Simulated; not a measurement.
Results of a calculation; reference values are marked as such.
All-electron atom: neutral darmstadtium in [Rn] 5f14 6d9 7s1 (a chosen configuration; the ground configuration is not known). Code: a radial shooting solver on a logarithmic mesh with Libxc functionals. Model: scalar-relativistic Kohn-Sham, BLYP, spin-polarised, spherical densities, finite nucleus; open shells are filled with parallel spins first (spin-orbit coupling, left out, can overturn this in heavy ions); Fermi nuclear charge, rms radius 6.05 fm (estimated from 0.836 A^(1/3) + 0.57 fm).

Normalised radial functions P(r) = r R(r), r in bohr:

```
   r/bohr * 7s down (the largest magnitude, 0.676, reaches the edge; | marks zero)
 0.001371                             | *
 0.002198                             | *
 0.003524                             | *
 0.005604                             | *
 0.008985                             |*
   0.0144                            *|
  0.02309                          *  |
  0.03673                           * |
  0.05888                             |  *
   0.0944                             |   *
   0.1513                        *    |
   0.2407                           * |
   0.3859                             |        *
   0.6186                      *      |
   0.9918                     *       |
     1.59                             |                   *
    2.529                             |                          *
    4.054                             |             *
      6.5                             |  *
```

7s down (empty): eigenvalue -7.435 eV, 6 radial nodes at r = 0.0106, 0.0462, 0.120, 0.260, 0.529, 1.15 bohr, <r> = 2.69 bohr, 90 % of the charge inside 4.01 bohr.

The run behind this took 0.49 s on one thread of Arm Neoverse N1. The host was shared with other jobs, which can slow a run.
